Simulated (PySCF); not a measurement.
**How methods differ on the ionisation energy of Rf⁷⁵⁺**

Rf⁷⁵⁺ [Ar] 3d10 4s1 (2S) → Rf⁷⁶⁺ [Ar] 3d10 (1S), as a difference of total energies. All numbers are calculated (PySCF 2.14, the spin-free X2C one-electron Hamiltonian (Gaussian nucleus), in an even-tempered Gaussian basis (17 s from 14 bohr⁻², ratio 2.5; 14 p from 19 bohr⁻², ratio 2.5; 7 d from 33 bohr⁻², ratio 2.5; 4 f from 81 bohr⁻², ratio 2.7; 4 g from 120 bohr⁻², ratio 2.7)). Correlated levels: outer shells: [Ne] frozen; virtual orbitals above 40 to 60 times the deepest correlated orbital energy dropped. The calculations carry no spin-orbit coupling.

| method | ionisation energy (eV) |
| --- | --- |
| UHF | 6563.3 |
| MP2 (outer shells) | 6565.1 |
| SCS-MP2 (outer shells) | 6564.7 |
| CCSD (outer shells) | 6565.0 |
| CCSD(T) (outer shells) | 6565.0 |

Breit and QED terms and the two-electron picture change are absent.

For comparison: 6570 ± 100 eV (theoretical estimate listed by NIST; NIST Atomic Spectra Database, ionization energies).
